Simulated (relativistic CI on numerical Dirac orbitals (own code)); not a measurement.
# Radial parameters of Es²²⁺

Computed by Dirac-Coulomb-Breit CI, separate exchange-only KLI orbitals for each configuration, model QED (radiative potential, 1s self-energy scaled to tabulated hydrogen-like ionisation energies), unscaled Slater integrals (own radial code, finite nucleus).

Slater integrals F^k, G^k are unscaled and averaged over j, outside the closed core [Kr] 4d10 4f14; ζ comes from projecting the Hamiltonian with its Breit term on Σ l·s of the shell.

- 5s2 5p6 5d9: ζ(5d) = 50907 cm⁻¹; <r>(5d) = 0.6952, <r^2>(5d) = 0.5433 (bohr units).
- 5s2 5p6 5d8 5f: F^2(5d,5d) = 150710, F^4(5d,5d) = 104020, ζ(5d) = 51145, F^2(5d,5f) = 138290, F^4(5d,5f) = 94019, G^1(5d,5f) = 171340, G^3(5d,5f) = 109460, G^5(5d,5f) = 79728, ζ(5f) = 7487.7 cm⁻¹; <r>(5d) = 0.6944, <r^2>(5d) = 0.5421, <r>(5f) = 0.7804, <r^2>(5f) = 0.6905 (bohr units).
- 5s2 5p5 5d10: ζ(5p) = 522810 cm⁻¹; <r>(5p) = 0.624, <r^2>(5p) = 0.4364 (bohr units).

Task: Give the Racah parameters of the d shell in 5s2 5p6 5d8 5f.

Result: B = F²/49 − 5F⁴/441 = 1896 cm⁻¹ and C = 35F⁴/441 = 8256 cm⁻¹.

Averages of the first 10 configurations, taken without configuration mixing, which lowers the lowest level and can move excited configurations by several eV; other configurations of the list can lie among them:

| Configuration | Parity | States | Average energy above the lowest level (eV) |
| --- | --- | --- | --- |
| 5s2 5p6 5d9 | even | 10 | 7.6 |
| 5s2 5p6 5d8 5f | odd | 630 | 160.5 |
| 5s2 5p5 5d10 | odd | 6 | 180.1 |
| 5s2 5p6 5d8 6s | even | 90 | 149.3 |
| 5s2 5p6 5d8 5g | even | 810 | 299.5 |
| 5s 5p6 5d10 | even | 2 | 328.7 |
| 5s2 5p5 5d9 5f | even | 840 | 331.7 |
| 5s2 5p6 5d8 6p | odd | 270 | 206.6 |
| 5s2 5p6 5d7 5f 6s | odd | 3360 | 303.6 |
| 5s2 5p6 5d7 6s 6p | odd | 1440 | 350.1 |

The run behind this needed 4.7 s of wall time on one thread of Intel Xeon Platinum 8259CL (Skylake/Cascade Lake). The host was shared with other jobs.
